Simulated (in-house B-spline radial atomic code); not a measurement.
Ionisation energies along the 30-electron series, configuration [Ar] 3d10 4s2, as differences of self-consistent energies. NIST's values go from ground level to ground level; the uncertainty of those that are theory runs from under 0.1 % in few-electron ions to several per cent in heavy many-electron ones. Computed with an all-electron radial atomic-structure program (B-spline basis): non-relativistic Hartree-Fock, average of the configuration, point nuclei.

This level leaves out relativity, spin-orbit splitting included, which matters for heavy ions.

```tsv
ion	configuration after	ionisation energy (eV)	IE/(q+1)² (eV)	-ε less Coulomb ΔSCF (eV)	tabulated value (eV)	computed minus tabulated (eV)
W44+	[Ar] 3d10 4s1	2212.2	1.0925	0.21435	2354.5	-142
Re45+	[Ar] 3d10 4s1	2301.1	1.0875	0.21471	2450	-149
Os46+	[Ar] 3d10 4s1	2391.7	1.0827	0.21507	2552	-160
Ir47+	[Ar] 3d10 4s1	?	?	?	?	?
Pt48+	[Ar] 3d10 4s1	2578.0	1.0737	0.21576	2762	-184
Au49+	[Ar] 3d10 4s1	?	?	?	?	?
Hg50+	[Ar] 3d10 4s1	?	?	?	?	?
Tl51+	[Ar] 3d10 4s1	2870.3	1.0615	0.21674	3094	-224
Pb52+	[Ar] 3d10 4s1	2971.1	1.0577	0.21705	3211	-240
Bi53+	[Ar] 3d10 4s1	3073.6	1.0541	0.21735	3329	-255
Po54+	[Ar] 3d10 4s1	3177.9	1.0505	0.21765	3450	-272
```

Problem. Fill in the row of Ir47+.

Solution. ionisation energy (eV): 2484.0; IE/(q+1)² (eV): 1.0781; -ε less Coulomb ΔSCF (eV): 0.21542; tabulated value (eV): 2656; computed minus tabulated (eV): -172.

Problem. Fill in the row of Au49+.

Solution. ionisation energy (eV): 2673.7; IE/(q+1)² (eV): 1.0695; -ε less Coulomb ΔSCF (eV): 0.21609; tabulated value (eV): 2870; computed minus tabulated (eV): -196.

Problem. Fill in the row of Hg50+.

Solution. ionisation energy (eV): 2771.2; IE/(q+1)² (eV): 1.0654; -ε less Coulomb ΔSCF (eV): 0.21642; tabulated value (eV): 2981; computed minus tabulated (eV): -210.

Timing: 22 timed runs behind this needed 0.03 to 0.07 s of wall time each (median 0.06 s), on one thread (processor not recorded).
